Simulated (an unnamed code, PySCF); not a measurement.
C₂H₂N₃, charge -1, singlet, at a GFN2-xTB geometry (a state made from the parent by changing its charge). Base run: CCSD(T)/STO-3G (PySCF).

Here is a job for PySCF.
```python
from pyscf import gto, scf, cc

mol = gto.Mole()
mol.atom = '''
    C     1.031225    0.269436   -0.156661
    N     0.076899    1.172876    0.123945
    C    -0.989839    0.361787    0.223366
    N    -0.727268   -0.917184    0.024933
    N     0.603013   -0.977970   -0.225205
    H     2.067094    0.541750   -0.313832
    H    -1.983918    0.726857    0.447893
'''
mol.basis = 'sto-3g'
mol.charge = -1
mol.spin = 0
mol.verbose = 3
mol.build()

mf = scf.RHF(mol)
mf.kernel()

mycc = cc.CCSD(mf)
mycc.kernel()
et = mycc.ccsd_t()
print('E(CCSD(T)) = %.10f' % (mycc.e_tot + et))
```

The same geometry, method and basis name were run in the unnamed code and PySCF, at each program's defaults and at the settings that a row names. The base is PySCF at its defaults. Differences at the defaults can come from grids, fitting, cores and function types together.

```json
[
 {"code and settings": "PySCF, defaults (exact integrals, spherical functions, all electrons correlated)", "ΔE vs base (mEh)": "0.000", "basis functions": "27", "E (Eh)": "-237.38434", "SCF cycles": "10"},
 {"code and settings": "unnamed code, defaults (factorised integrals, spherical functions, frozen core)", "ΔE vs base (mEh)": "1.318", "basis functions": "27", "E (Eh)": "-237.38303", "SCF cycles": "-"},
 {"code and settings": "PySCF, frozen core", "ΔE vs base (mEh)": "1.306", "basis functions": "27", "E (Eh)": "-237.38304", "SCF cycles": "10"},
 {"code and settings": "unnamed code, high accuracy, frozen core", "ΔE vs base (mEh)": "1.306", "basis functions": "27", "E (Eh)": "-237.38304", "SCF cycles": "-"}
]
```
